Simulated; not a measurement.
Isolated molecules relaxed with PBE0-D4/def2-TZVP; ΔE leaves out vibrations. CBS: MP2 limit from def2 TZ/QZ plus the TZ coupled-cluster correction, frozen cores. This one scheme is used for every species. Functionals use def2-TZVPP. B3LYP here is the variant with VWN-RPA as its local correlation; programs differ in this. Each species was taken in one conformer, which may not be the lowest. Close contacts that the SMILES don't draw, and that count in the energies: Al···F 2.01 Å in `FC[SiH2][NH][AlH2]`.

Consider the ligand exchange at the Al–C bond: `[AlH2][CH2][AlH2]` + `N[SiH2]CF` → `FC[SiH2][NH][AlH2]` + `[CH3][AlH2]`.

```json
{"level": "PBE0-D4", "ΔE (kcal/mol)": "-23.3"}
{"level": "B2PLYP", "ΔE (kcal/mol)": "-24.8"}
{"level": "B3LYP", "ΔE (kcal/mol)": "-23.3"}
{"level": "CCSD/def2-TZVPP", "ΔE (kcal/mol)": "-25.4"}
```

What does CCSD(T)/CBS give? (Estimate.)

The program gave: -25.6 kcal/mol. The listed levels differ from it by 2.3, 0.8, 2.3, 0.2 kcal/mol.

Largest T1 diagnostic among the species: 0.012.

The D4 term adds −1.6 kcal/mol with B3LYP and −0.8 kcal/mol with PBE0; it sums over pairs of atoms, weighted by their polarisabilities, and B3LYP, whose exchange is more repulsive, gets the larger term. From PBE to PBE0 (25 % exact exchange), in def2-TZVPP and without D4, ΔE moves by −1.1 kcal/mol.

CCSD(T)/CBS has its own doubt, a few kJ/mol and more with outer-core shells, so smaller differences from it don't rank the levels.

Wall times of runs on species here (7 to 12 atoms): PBE0-D4/def2-TZVPP single point (4 runs), 1.2 to 3.6 s each on 2 to 4 threads; PBE0-D4/def2-TZVP vibrational analysis (3 runs), 36 s to 2.2 min each on 2 threads. They ran on Arm Neoverse V1 or Arm Neoverse V2 (where recorded). Some hosts were shared, so the times are rough. The program was a development build.
